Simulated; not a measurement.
`[CH3][Ge]([SH])([Cl])[Cl]` + `FC1C[SiH2]1` → `[CH3][GeH]([SH])[Cl]` + `F[C@H]1[SiH2][C@@H]1Cl`  (redistribution)

Isolated molecules relaxed with PBE0-D4/def2-TZVP; ΔE leaves out vibrations. CBS: MP2 limit from def2 TZ/QZ plus the TZ coupled-cluster correction, frozen cores. Functionals use def2-TZVPP. B3LYP here is the variant with VWN-RPA as its local correlation; programs differ in this. HSE06 is defined as in plane-wave codes. For Ge outer-core shells are correlated without core-valence functions, which leaves a few kJ/mol of doubt a bond. Scalar relativity is left out up to krypton. One conformer a species, not always the lowest.

`[CH3][Ge]([SH])([Cl])[Cl]`:

Z-matrix (Å, degrees):
```
C
Ge 1 1.932
H 1 1.090 2 109.0
H 1 1.090 2 109.1 3 120.1
H 1 1.090 2 109.3 3 -119.7
S 2 2.205 1 115.9 3 -178.2
Cl 2 2.143 1 110.0 3 -59.8
Cl 2 2.151 1 108.3 3 57.9
H 6 1.345 2 92.7 1 -64.7
```

`FC1C[SiH2]1`:

```xyz
9

F    -0.946   -1.807    0.150
C    -0.660   -0.562   -0.351
C    -0.409    0.531    0.677
Si    1.066    0.138   -0.386
H    -1.352   -0.302   -1.149
H    -0.322    0.158    1.695
H    -1.000    1.438    0.606
H     1.466    1.024   -1.500
H     2.157   -0.618    0.259
```

`[CH3][GeH]([SH])[Cl]`:

```xyz
9

C    -1.045   -0.064    0.672
Ge    0.563   -0.517   -0.312
S     2.087    1.083   -0.209
Cl   -0.041   -0.833   -2.367
H    -0.800    0.098    1.722
H    -1.768   -0.876    0.583
H    -1.480    0.846    0.258
H     1.271   -1.799    0.142
H     1.211    2.062   -0.489
```

`F[C@H]1[SiH2][C@@H]1Cl`:

Z-matrix (Å, degrees):
```
C
Si 1 1.873
C 1 1.507 2 66.1
F 1 1.365 2 127.3 3 107.2
H 1 1.090 2 113.7 3 -106.6
H 2 1.476 1 116.6 3 109.1
H 2 1.476 1 121.8 3 -97.0
Cl 3 1.757 1 120.0 2 -123.3
H 3 1.089 1 111.8 2 104.0
```

(1) Is it downhill or uphill in electronic energy at CCSD(T)/CBS, and by how much? (An estimate is asked.)

(2) What do these levels give: PBE-D4, revPBE-D4, B3LYP-D4, CAM-B3LYP-D4, B3LYP, r2SCANh, HSE06, CCSD(T)/def2-SVP, SCS-MP2/def2-TZVPP, MP2/def2-QZVPP, SCS-MP2/def2-QZVPP, HF/CBS(def2)? (Estimate.)

Largest T1 diagnostic among the species: 0.012.

## Answers

(1) Computed: Uphill: ΔE = +148.7 kJ/mol.

(2) Computed: PBE-D4 142.4, revPBE-D4 142.2, B3LYP-D4 148.7, CAM-B3LYP-D4 148.3, B3LYP 145.9, r2SCANh 151.8, HSE06 146.1, CCSD(T)/def2-SVP 147.6, SCS-MP2/def2-TZVPP 152.0, MP2/def2-QZVPP 153.8, SCS-MP2/def2-QZVPP 151.0, HF/CBS(def2) 155.8 kJ/mol.

From BLYP to BHLYP (50 % exact exchange), in def2-TZVPP and without D4, ΔE moves by +10.2 kJ/mol. Leaving LDA and LC-ωPBE aside and taking each functional with its dispersion term where it has one, the values, not all of them listed here, spread over 12.7 kJ/mol, from revPBE-D4 to BHLYP-D4. LDA lies −4.0 kJ/mol from PBE without D4.

Wall times of runs on species here (9 atoms): revPBE-D4/def2-TZVPP single point (4 runs), 1.4 to 3 s each on 2 to 4 threads; BHLYP-D4/def2-TZVPP single point (4 runs), 2.7 to 5.5 s each on 2 to 4 threads; PBE-D4/def2-TZVPP single point (4 runs), 1.6 to 7.5 s each on 2 to 4 threads; B3LYP-D4/def2-TZVPP single point (4 runs), 3.9 to 7.5 s each on 2 to 4 threads; PBE0-D4/def2-TZVP relaxation (4 runs), 9 to 34 s each on 2 to 4 threads, plus one NVIDIA H100 GPU for one of the runs; PBE0-D4/def2-TZVP vibrational analysis (4 runs), 33 s to 2 min each on 2 to 4 threads, plus one NVIDIA H100 GPU for one of the runs. They ran on various AMD EPYC, Arm Neoverse and Intel Xeon processors (where recorded). Some hosts and some GPUs were shared with other jobs. The program was a development build.
